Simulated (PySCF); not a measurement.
The vertical singlet excitations below were computed for one of the candidates. Level of theory: TDDFT CAM-B3LYP/def2-SVPD, vertical, gas phase, core orbitals frozen in the response in PySCF. Geometries: PBE0-D3(BJ)/def2-SVP, one conformer each.

| state | E (eV) | f |
| --- | --- | --- |
| S1 | 4.07 | 0.0006 |
| S2 | 4.56 | 0.0013 |
| S3 | 4.66 | 0.030 |
| S4 | 5.10 | 0.194 |
| S5 | 6.19 | 0.036 |
| S6 | 6.51 | 0.248 |
| S7 | 6.56 | 0.176 |
| S8 | 7.06 | 0.0006 |
| S9 | 7.33 | 0.056 |
| S10 | 7.34 | 0.311 |

Triplets computed (Tamm–Dancoff): 3.41, 3.56, 3.67, 4.01 eV.

Orbital energies (eV): HOMO-3 -10.64, HOMO-2 -10.25, HOMO-1 -9.37, HOMO -8.99, LUMO -1.49, LUMO+1 0.23, LUMO+2 0.92.

**Question.** Which candidate is it? All have the formula C7H7NO2.
A. `c1cc(cc([N+](=O)[O-])c1)C`
B. `COC(=O)c1ccccn1`
C. `CC(=O)Oc1ccncc1`

**Answer.** A. Its S1, at 4.07 eV, is the lowest among the candidates; the nearest of the others has S1 at 4.50 eV. S1 is HOMO-2→LUMO (89%), HOMO-2→LUMO+2 (9%). Löwdin shares by element: HOMO carbon 67% or more (atoms not listed hold the other 33%); LUMO oxygen 38%, nitrogen 24%, carbon 9% or more (atoms not listed hold the other 30%). At the same level the other candidates give, for their lowest levels:
- `CC(=O)Oc1ccncc1`: 5.17 eV (f 0.003); 5.41 eV (f 0.000); 5.56 eV (f 0.016); 5.70 eV (f 0.002); 6.12 eV (f 0.105); T1 4.22 eV; HOMO -8.96, LUMO -0.02 eV
- `COC(=O)c1ccccn1`: 4.50 eV (f 0.002); 5.20 eV (f 0.002); 5.35 eV (f 0.110); 5.40 eV (f 0.002); 5.95 eV (f 0.130); T1 3.93 eV; HOMO -9.02, LUMO -0.65 eV

Conformer computed: `[CH3:1][c:2]1[cH:3][cH:4][cH:5][c:6]([N+:7](=[O:8])[O-:9])[cH:10]1`: C5–C6–N7–O8 -176°.

Cost: 3 timed runs behind this (TDDFT CAM-B3LYP/def2-SVPD; inputs of 17 atoms) took 4.9 to 9.9 min of wall time each, on one thread of Arm Neoverse V2 (where recorded). Some hosts were shared with other jobs.
